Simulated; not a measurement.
A set of 12 reactions (silylene extrusion), with CCSD(T)/CBS values in kJ/mol:

| reaction | ΔE |
| --- | --- |
| `CO[Si](C)(F)[GeH3]` → `[CH3][GeH3]` + `CO[Si]F` | 166.4 |
| `N[SiH](F)Br` → `FBr` + `N[SiH]` | 660.7 |
| `C=N[SiH2]C` → `C=N` + `C[SiH]` | 273.6 |
| `N[SiH2][CH2][GeH2][NH2]` → `N[CH2][GeH2][NH2]` + `[SiH2]` | 392.4 |
| `FC([SiH3])O[SiH3]` → `FCO[SiH3]` + `[SiH2]` | 205.5 |
| `[SiH3]/C=C/Br` → `C=CBr` + `[SiH2]` | 241.6 |
| `[CH3][AlH][O][SiH2]C` → `[CH3][AlH][OH]` + `C[SiH]` | 348.9 |
| `C[SiH2][AlH][O][SiH3]` → `[CH3][AlH][O][SiH3]` + `[SiH2]` | 231.0 |
| `C[SiH2]C(Cl)Cl` → `ClCCl` + `C[SiH]` | 233.8 |
| `C[Se][SiH2]S` → `C[SeH]` + `[SiH]S` | 234.6 |
| `F[SiH2]CS` → `FCS` + `[SiH2]` | 453.0 |
| `C=C[SiH2]O` → `C=C` + `O[SiH]` | 188.2 |

Calculated with an electronic-structure code (gas phase, PBE0-D4/def2-TZVP geometries, no zero-point term in ΔE). CBS: MP2 limit from def2 TZ/QZ plus the TZ coupled-cluster correction, frozen cores. This one scheme is used for every species. DFT in def2-TZVPP. B3LYP here is the variant with VWN-RPA as its local correlation; programs differ in this. For Br, Ge, Se outer-core shells are correlated without core-valence functions, which leaves a few kJ/mol of doubt a bond. Scalar relativity is left out up to krypton. Each species was taken in one conformer, which may not be the lowest.

(1) Give the mean, mean absolute and largest difference (level minus CCSD(T)/CBS, kJ/mol) for: PBE-D4, PBE0-D4, ωB97M-V, r2SCAN, PBE0, B3LYP, HF/def2-TZVPP, MP2/def2-TZVPP, SCS-MP2/def2-TZVPP, CCSD/def2-TZVPP, CCSD(T)/def2-TZVPP, MP2/def2-QZVPP, MP2/CBS(def2), CCSD/CBS(def2). (Best estimate.)

The largest T1 diagnostic in the set is 0.016, for `[SiH]S` (customary mark 0.02).

CCSD(T)/CBS is a level of theory with its own doubt, and the functionals carry their triple-zeta basis error, so these figures describe this set and don't rank the functionals.

Results:

(1) Computed: 
```
             level   mean  mean absolute  largest
            PBE-D4   -6.3           10.9    -44.5
           PBE0-D4    6.9            8.9     21.1
           ωB97M-V   -7.8            7.8    -17.4
            r2SCAN   13.2           13.2     19.0
              PBE0   -1.6            6.0    -14.7
             B3LYP  -24.0           24.0    -43.0
     HF/def2-TZVPP  -15.1           18.3    -28.8
    MP2/def2-TZVPP   13.7           13.7     24.1
SCS-MP2/def2-TZVPP    0.4            3.0     -9.0
   CCSD/def2-TZVPP  -10.7           10.7    -14.8
CCSD(T)/def2-TZVPP   -7.8            7.8    -13.1
    MP2/def2-QZVPP   18.3           18.3     30.8
     MP2/CBS(def2)   21.5           21.5     37.1
    CCSD/CBS(def2)   -2.9            3.6     -5.8
```

Wall-clock times of runs on species here (2 to 15 atoms): PBE-D4/def2-TZVPP single point (30 runs), 0.3 to 14 s each on 2 to 4 threads, plus one NVIDIA H100 GPU for 2 of the runs; wB97M-V/def2-TZVPP single point (30 runs), 0.85 to 23 s each on 2 to 4 threads, plus one NVIDIA H100 GPU for 2 of the runs; CCSD(T)/def2-QZVPP single point (10 runs), 2.1 s to 3.9 min each on 2 to 4 threads, plus one NVIDIA H100 GPU for 3 of the runs; PBE0-D4/def2-TZVP vibrational analysis (22 runs), 0.9 s to 4.8 min each on 2 to 4 threads, plus one NVIDIA H100 GPU for one of the runs. They ran on various AMD EPYC, Arm Neoverse and Intel Xeon processors (where recorded). Some hosts and some GPUs were shared, and the program was a development build.
